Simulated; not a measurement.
Consider the cleavage of the Si–B bond: `O=CSB[SiH3]` + `CC=N` → `C/C=N\[SiH3]` + `BSC=O`.

Computed with an electronic-structure code on PBE0-D4/def2-TZVP structures; ΔE is electronic, products minus reactants. CBS: MP2 limit from def2 TZ/QZ plus the TZ coupled-cluster correction, frozen cores. DFT in def2-TZVPP. One conformer a species, not always the lowest.

`O=CSB[SiH3]`:

Cartesian coordinates in Å:
```
O -1.123 -2.103 2.293
C -0.763 -1.337 1.459
S -1.921 -0.369 0.476
B -0.896 0.592 -0.594
Si 1.102 0.712 -0.807
H 0.293 -1.141 1.203
H -1.543 1.293 -1.314
H 1.492 2.129 -0.568
H 1.421 0.372 -2.220
H 1.938 -0.149 0.073
```

`CC=N`:

```xyz
8

C    -0.097   -0.193   -0.791
C     0.232   -0.232    0.665
N     0.069    0.681    1.522
H    -0.806   -0.988   -1.041
H    -0.525    0.768   -1.081
H     0.802   -0.376   -1.388
H     0.667   -1.171    1.025
H    -0.341    1.512    1.088
```

`C/C=N\[SiH3]`:

Cartesian coordinates in Å:
```
C 1.334 0.816 0.290
C 0.141 0.398 1.087
N -0.863 -0.262 0.712
Si -1.305 -0.954 -0.810
H 1.427 1.907 0.313
H 2.243 0.419 0.754
H 1.282 0.481 -0.745
H 0.171 0.725 2.138
H -0.349 -0.765 -1.944
H -2.605 -0.352 -1.201
H -1.476 -2.412 -0.593
```

`BSC=O`:

```xyz
7

B     1.146   -0.612    0.400
S     0.066   -0.629   -0.998
C    -1.166    0.582   -0.477
O    -2.100    0.883   -1.144
H     2.095   -1.328    0.371
H     0.903    0.104    1.324
H    -0.944    1.000    0.523
```

```csv
species,ωB97X-V energy (Eh)
`O=CSB[SiH3]`,-828.78918
`CC=N`,-133.96209
`C/C=N\[SiH3]`,-424.63201
`BSC=O`,-538.13720
```

Q: Work out ΔE.

A: ΔE = (-424.63201) + (-538.13720) − (-828.78918) − (-133.96209) = -0.01794 Eh = -47.1 kJ/mol. CCSD(T)/CBS gives -46.6 kJ/mol.

Largest T1 diagnostic among the species: 0.018.

From PBE to PBE0 (25 % exact exchange), in def2-TZVPP and without D4, ΔE moves by −4.1 kJ/mol. In def2-TZVPP, CCSD(T) changes the Hartree–Fock value by +19.8 kJ/mol (the triples alone add +2.0 kJ/mol) and MP2 changes it by +10.2 kJ/mol.

Wall times of runs on species here (7 to 11 atoms): PBE0-D4/def2-TZVPP single point (4 runs), 1.1 to 3.1 s each on 2 to 4 threads; wB97X-V/def2-TZVPP single point (4 runs), 2.8 to 8.5 s each on 2 to 4 threads; PBE0-D4/def2-TZVP relaxation (4 runs), 16 to 97 s each on 2 to 4 threads; CCSD(T)/def2-TZVPP single point (4 runs), 12 s to 3.3 min each on 2 to 4 threads; PBE0-D4/def2-TZVP vibrational analysis (3 runs), 29 s to 2.7 min each on 2 threads. They ran on various AMD EPYC, Arm Neoverse and Intel Xeon processors (where recorded). Some hosts were shared, and the program was a development build.
